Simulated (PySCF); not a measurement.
Spin-rotation constants: 3,3,4,4,4-pentafluorobutan-1-ol, C$_{4}$H$_{5}$F$_{5}$O

Geometry:
```tsv
atom	x (Å)	y (Å)	z (Å)
O1	1.865	0.096	-0.982
C2	1.149	0.993	-0.186
C3	0.342	0.314	0.932
C4	-0.568	-0.807	0.444
F5	0.138	-1.888	0.042
F6	-1.338	-1.243	1.478
C7	-1.541	-0.406	-0.698
F8	-2.560	-1.256	-0.790
F9	-0.946	-0.359	-1.883
F10	-2.058	0.809	-0.461
H11	2.478	-0.414	-0.439
H12	1.816	1.730	0.285
H13	0.484	1.526	-0.870
H14	1.015	-0.138	1.666
H15	-0.281	1.052	1.439
```

Method: PySCF 2.14.0, GIAO KT3/pcSseg-1 magnetisability, rotational g tensor and spin-rotation constants, non-relativistic, gas phase. Geometry: GFN2-xTB.

Question: Give the nuclear spin-rotation constants along the inertial axes (H = +C I·J) beside the isotropic shieldings.

Answer: Rotational constants 1.7830, 1.1623, 1.0066 GHz. A star marks the isotopologue with that one atom substituted, in its own axes.
```tsv
atom	isotope	Caa (kHz)	Cbb (kHz)	Ccc (kHz)	mean (kHz)	σ (ppm)
F5	19F	2.461	1.030	0.967	1.486	284.8
F6	19F	2.173	1.410	0.928	1.504	277.5
F8	19F	1.701	1.798	1.157	1.552	260.0
F9	19F	2.578	1.338	1.233	1.716	249.9
F10	19F	2.382	1.621	1.000	1.668	255.6
H11	1H	-0.165	-0.053	-0.122	-0.114	31.8
H12	1H	0.009	-0.107	-0.055	-0.051	27.4
H13	1H	-0.108	0.032	-0.111	-0.062	27.5
H14	1H	-0.129	0.002	-0.120	-0.082	29.6
H15	1H	-0.170	-0.141	0.029	-0.094	29.5
O1	17O*	-0.168	-0.070	-0.135	-0.124	279.7
C2	13C*	0.413	0.278	0.166	0.286	121.7
C3	13C*	0.313	0.218	0.185	0.239	142.1
C4	13C*	0.532	0.368	0.287	0.396	62.8
C7	13C*	0.542	0.363	0.301	0.402	58.1
```
For the geometry as given, no vibrational averaging.

The PySCF run behind this (15 atoms in its input) took 47 s of wall time on one thread of Arm Neoverse V1, with a peak memory of 0.75 GiB. The host was shared, so the time is rough.
